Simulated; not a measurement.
Program: an electronic-structure code. Geometries: PBE0-D4/def2-TZVP. ΔE: electronic, gas phase. CBS: MP2 limit from def2 TZ/QZ plus the TZ coupled-cluster correction, frozen cores. This one scheme is used for every species. Functionals use def2-TZVPP. B3LYP here is the variant with VWN-RPA as its local correlation; programs differ in this. HSE06 is defined as in plane-wave codes. For Ge outer-core shells are correlated without core-valence functions, which leaves a few kJ/mol of doubt a bond. Scalar relativity is left out up to krypton.

Consider the substitution at a C–Ge bond: `[CH3][Ge]([F])([F])[C]#N` + `C=N` → `C=NC#N` + `[CH3][GeH]([F])[F]`.

```json
{"level": "LDA (SPW92)", "ΔE (kJ/mol)": "15.2", "difference from CCSD(T)/CBS": "-42.9"}
{"level": "PBE-D4", "ΔE (kJ/mol)": "29.9", "difference from CCSD(T)/CBS": "-28.2"}
{"level": "revPBE-D4", "ΔE (kJ/mol)": "31.7", "difference from CCSD(T)/CBS": "-26.4"}
{"level": "BLYP-D4", "ΔE (kJ/mol)": "35.0", "difference from CCSD(T)/CBS": "-23.1"}
{"level": "r2SCAN-D4", "ΔE (kJ/mol)": "36.2", "difference from CCSD(T)/CBS": "-21.9"}
{"level": "PBE0-D4", "ΔE (kJ/mol)": "37.2", "difference from CCSD(T)/CBS": "-20.9"}
{"level": "B3LYP-D4", "ΔE (kJ/mol)": "39.9", "difference from CCSD(T)/CBS": "-18.2"}
{"level": "r2SCANh-D4", "ΔE (kJ/mol)": "38.3", "difference from CCSD(T)/CBS": "-19.8"}
{"level": "r2SCAN0-D4", "ΔE (kJ/mol)": "41.0", "difference from CCSD(T)/CBS": "-17.1"}
{"level": "HSE06-D4", "ΔE (kJ/mol)": "37.0", "difference from CCSD(T)/CBS": "-21.1"}
{"level": "BHLYP-D4", "ΔE (kJ/mol)": "47.5", "difference from CCSD(T)/CBS": "-10.6"}
{"level": "CAM-B3LYP-D4", "ΔE (kJ/mol)": "43.8", "difference from CCSD(T)/CBS": "-14.3"}
{"level": "ωB97X-V", "ΔE (kJ/mol)": "49.6", "difference from CCSD(T)/CBS": "-8.5"}
{"level": "ωB97M-V", "ΔE (kJ/mol)": "53.7", "difference from CCSD(T)/CBS": "-4.4"}
{"level": "B2PLYP", "ΔE (kJ/mol)": "48.2", "difference from CCSD(T)/CBS": "-9.9"}
{"level": "PBE-QIDH", "ΔE (kJ/mol)": "48.9", "difference from CCSD(T)/CBS": "-9.2"}
{"level": "PBE", "ΔE (kJ/mol)": "28.6", "difference from CCSD(T)/CBS": "-29.5"}
{"level": "revPBE", "ΔE (kJ/mol)": "32.0", "difference from CCSD(T)/CBS": "-26.1"}
{"level": "BLYP", "ΔE (kJ/mol)": "32.9", "difference from CCSD(T)/CBS": "-25.2"}
{"level": "r2SCAN", "ΔE (kJ/mol)": "35.7", "difference from CCSD(T)/CBS": "-22.4"}
{"level": "PBE0", "ΔE (kJ/mol)": "35.9", "difference from CCSD(T)/CBS": "-22.2"}
{"level": "B3LYP", "ΔE (kJ/mol)": "37.7", "difference from CCSD(T)/CBS": "-20.4"}
{"level": "r2SCANh", "ΔE (kJ/mol)": "37.8", "difference from CCSD(T)/CBS": "-20.3"}
{"level": "r2SCAN0", "ΔE (kJ/mol)": "40.4", "difference from CCSD(T)/CBS": "-17.7"}
{"level": "BHLYP", "ΔE (kJ/mol)": "44.8", "difference from CCSD(T)/CBS": "-13.3"}
{"level": "CAM-B3LYP", "ΔE (kJ/mol)": "42.3", "difference from CCSD(T)/CBS": "-15.8"}
{"level": "LC-ωPBE", "ΔE (kJ/mol)": "45.6", "difference from CCSD(T)/CBS": "-12.5"}
{"level": "HF/def2-SVP", "ΔE (kJ/mol)": "45.2", "difference from CCSD(T)/CBS": "-12.9"}
{"level": "MP2/def2-SVP", "ΔE (kJ/mol)": "50.6", "difference from CCSD(T)/CBS": "-7.5"}
{"level": "CCSD/def2-SVP", "ΔE (kJ/mol)": "51.8", "difference from CCSD(T)/CBS": "-6.3"}
{"level": "CCSD(T)/def2-SVP", "ΔE (kJ/mol)": "49.6", "difference from CCSD(T)/CBS": "-8.5"}
{"level": "HF/def2-TZVPP", "ΔE (kJ/mol)": "55.7", "difference from CCSD(T)/CBS": "-2.4"}
{"level": "SCS-MP2/def2-TZVPP", "ΔE (kJ/mol)": "63.4", "difference from CCSD(T)/CBS": "5.3"}
{"level": "CCSD/def2-TZVPP", "ΔE (kJ/mol)": "63.8", "difference from CCSD(T)/CBS": "5.7"}
{"level": "CCSD(T)/def2-TZVPP", "ΔE (kJ/mol)": "62.0", "difference from CCSD(T)/CBS": "3.9"}
{"level": "HF/def2-QZVPP", "ΔE (kJ/mol)": "55.2", "difference from CCSD(T)/CBS": "-2.9"}
{"level": "SCS-MP2/def2-QZVPP", "ΔE (kJ/mol)": "61.4", "difference from CCSD(T)/CBS": "3.3"}
{"level": "HF/CBS(def2)", "ΔE (kJ/mol)": "55.1", "difference from CCSD(T)/CBS": "-3.0"}
{"level": "MP2/CBS(def2)", "ΔE (kJ/mol)": "57.7", "difference from CCSD(T)/CBS": "-0.4"}
{"level": "CCSD/CBS(def2)", "ΔE (kJ/mol)": "59.9", "difference from CCSD(T)/CBS": "1.8"}
{"level": "CCSD(T)/CBS", "ΔE (kJ/mol)": "58.1", "difference from CCSD(T)/CBS": "0"}
```

Largest T1 diagnostic among the species: 0.016.

From r2SCAN to r2SCAN0 (25 % exact exchange), in def2-TZVPP and without D4, ΔE moves by +4.7 kJ/mol. Leaving LDA and LC-ωPBE aside and taking each functional with its dispersion term where it has one, the values spread over 23.8 kJ/mol, from PBE-D4 to ωB97M-V. LDA lies −13.4 kJ/mol from PBE without D4. In def2-TZVPP, CCSD(T) changes the Hartree–Fock value by +6.3 kJ/mol (the triples alone add −1.8 kJ/mol) and MP2 changes it by +5.9 kJ/mol.

CCSD(T)/CBS has its own doubt, a few kJ/mol and more with outer-core shells, so smaller differences from it don't rank the levels.

Wall-clock times of runs on species here (5 to 9 atoms): revPBE-D4/def2-TZVPP single point (4 runs), 1.1 to 2.7 s each; PBE0-D4/def2-TZVPP single point (4 runs), 0.8 to 4 s each; r2SCAN-D4/def2-TZVPP single point (4 runs), 2.2 to 4.6 s each; r2SCAN0-D4/def2-TZVPP single point (4 runs), 2 to 5.5 s each; PBE0-D4/def2-TZVP relaxation (4 runs), 8.5 to 25 s each; PBE0-D4/def2-TZVP vibrational analysis (4 runs), 11 s to 3.1 min each. They ran on 2 to 4 threads of Arm Neoverse V1 or Arm Neoverse V2 (where recorded). Some hosts were shared, so the times are rough. The program was a development build.
